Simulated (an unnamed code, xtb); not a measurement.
Two structures of CHClGaSi

We compare a, a doublet given by its coordinates, with b, a doublet given by its coordinates. Both are isolated molecules in the gas phase, relaxed with PBE0-D3(BJ)/def2-SVP.

a (Å):

```xyz
5

C    -2.2542    0.3575   -0.3192
Cl   -1.9680    3.1819    0.7352
Ga   -3.1153    1.0076    1.3014
Si   -1.3532    1.7300   -0.9382
H    -2.3497   -0.6603   -0.7118
```

Close contacts (Å): C1–Ga3 1.95, C1–Si4 1.75, Cl2–Ga3 2.52, Cl2–Si4 2.30, C1–H5 1.10.

b (Å):

```xyz
5

C    -2.0664    0.1688   -0.1241
Cl   -2.6825    3.8077   -0.6256
Ga   -2.3180    2.0268    0.5054
Si   -1.9094   -0.0496    1.5935
H    -2.0788   -0.2146   -1.1491
```

Close contacts (Å): C1–Ga3 1.98, C1–Si4 1.74, Cl2–Ga3 2.14, Ga3–Si4 2.38, C1–H5 1.09.

Problem. Estimate E(b) − E(a) at the level CCSD(T)/def2-SVP.

Solution. Too close to call at this level: CCSD(T)/def2-SVP gives E(b) − E(a) = +0.019 eV.

The same difference at several levels:

| level | geometry | E(b) − E(a) (eV) | departure from the last row (eV) | job, with rough time for the two |
| --- | --- | --- | --- | --- |
| PBE0-D3(BJ)/def2-SVP | PBE0-D3(BJ)/def2-SVP | +0.228 | +0.209 | optimisation, 1.8 min |
| HF/def2-SVP | PBE0-D3(BJ)/def2-SVP | +0.092 | +0.073 | part of the CCSD(T) run |
| MP2/def2-SVP | PBE0-D3(BJ)/def2-SVP | +0.007 | −0.012 | part of the CCSD(T) run |
| CCSD(T)/def2-SVP | PBE0-D3(BJ)/def2-SVP | +0.019 |  | single point, 32 s |

The largest departure from CCSD(T)/def2-SVP is that of PBE0-D3(BJ)/def2-SVP, 0.209 eV. Levels run at GFN2-xTB geometries aren't shown.

With harmonic frequencies from PBE0-D3(BJ)/def2-SVP (ideal gas, rigid rotor, one conformer each, 298.15 K, 1 atm): on the last row, ΔE + ΔZPE = +0.017, ΔH = +0.021, ΔG = +0.005 eV.

Open shells are spin-unrestricted, with notable spin contamination under HF/def2-SVP, MP2/def2-SVP, CCSD(T)/def2-SVP. The correlated steps freeze 20 core orbitals; the filled d shell of Ga is correlated, in a basis made for valence electrons. Programs: unnamed code; the last row on 1 thread of Intel(R) Xeon(R) 6975P-C (Granite Rapids) on a shared host.

Cost: 12 timed runs behind this (inputs of 5 atoms), on one thread of Intel Xeon 6975P-C (Granite Rapids). The machines were shared with other jobs. The unnamed code was a development build.
